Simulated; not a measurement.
Species: S9+. Configuration: [He] 2s2 2p3. Calculated with a radial shooting solver on a logarithmic mesh with Libxc functionals: scalar-relativistic Kohn-Sham, PBE, spin-polarised, spherical densities, point nucleus; open shells are filled with parallel spins first.

Unscreened Slater integrals over Kohn-Sham orbitals (eV). They are taken over the spin-up orbitals. Empty in this configuration: 3s.

integral    value
F0(2p,2p)  63.789
F2(2p,2p)  30.208
F0(2p,2s)  59.107
G1(2p,2s)  34.374
F0(2p,1s)  87.365
G1(2p,1s)  14.346
F0(2p,3s)  28.731
G1(2p,3s)  2.9153
F0(2s,2s)  56.062
F0(2s,1s)  78.678
G0(2s,1s)  7.2069
F0(2s,3s)  28.204
G0(2s,3s)  2.3032
F0(1s,1s)  264.71
F0(1s,3s)  32.625
G0(1s,3s)  1.4852
F0(3s,3s)  21.953

Derived for the open shells (J is the average intra-shell exchange parameter used in DFT+U). 2p: J = F2/5 = 6.042 eV.

Run time: the calculation behind this took 0.11 s on one thread (processor not recorded).
